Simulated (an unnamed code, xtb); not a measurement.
Isomers of C4H2N2OSe in order of energy

7 gas-phase structures of C4H2N2OSe, from a drawn sample of its isomers (lower ones may exist). Each was relaxed with GFN2-xTB:

A. `N#Cc1ncc([SeH])o1`, a singlet
B. `N#Cc1cc(O)[se]n1`, a singlet
C. `N#Cc1nc[se]c1O`, a singlet
D. `N#Cc1nc([SeH])co1`, a singlet
E. `N#Cc1oncc1[SeH]`, a singlet
F. `N#Cc1cc([SeH])no1`, a singlet
G. `N#Cc1nocc1[SeH]`, a singlet

Problem. Estimate their order in r2SCAN-D4/def2-SVP energy at these geometries, lowest first.

Solution. Calculated order at r2SCAN-D4/def2-SVP: C (0.0), B (3.8), D (4.8), A (5.3), F (28.4), E (28.4), G (28.8) kcal/mol. Less than 1 kcal/mol parts B and D; D and A; F and E; E and G, so the order within those pairs means little.

Energies above the lowest of each column, in kcal/mol; the last columns are at PBE0-D3(BJ)/def2-SVP geometries and were run for some of them only (a dash: not run or not comparable):

| structure | GFN2-xTB | HF/STO-3G | r2SCAN-D4/def2-SVP | PBE0-D3(BJ)/def2-SVP | CCSD(T)/def2-SVP + ΔMP2/def2-TZVPP |
| --- | --- | --- | --- | --- | --- |
| C | 5.2 | 9.5 | 0.0 | 0.0 | 0.1 |
| B | 3.6 | 10.6 | 3.8 | 3.3 | 0.0 |
| D | 0.0 | 0.0 | 4.8 | 3.5 | 6.3 |
| A | 3.1 | 1.1 | 5.3 | 3.3 | 5.4 |
| F | 27.2 | 12.3 | 28.4 | – | – |
| E | 27.7 | 13.1 | 28.4 | – | – |
| G | 27.8 | 13.2 | 28.8 | – | – |

CCSD(T)/def2-SVP + ΔMP2/def2-TZVPP puts B lowest of those it was run on, with C within 1 kcal/mol; GFN2-xTB picks D, HF/STO-3G picks D. CCSD(T)/def2-SVP + ΔMP2/def2-TZVPP orders those it was run on as B (0.0), C (0.1), A (5.4), D (6.3) kcal/mol. Less than 1 kcal/mol parts B and C; A and D, so the order within those pairs means little. Flexible structures stand in one conformer each, not always the lowest. Frequencies (GFN2-xTB) were run for A, B, C, D alone. The ΔMP2 step shifts differences by up to 7.7 kcal/mol, which makes them less sure. ΔMP2 is the change of the MP2 energy from the smaller to the larger basis.

Over these structures GFN2-xTB departs from r2SCAN-D4/def2-SVP by 1.8 kcal/mol on average once a common shift is removed. The r2SCAN-D4/def2-SVP energy: about 1.9 s on a shared host (unnamed code).

Hardware used for the timed runs behind this: 4 threads of Arm Neoverse V1. The machines were shared with other jobs. The unnamed code was a development build.
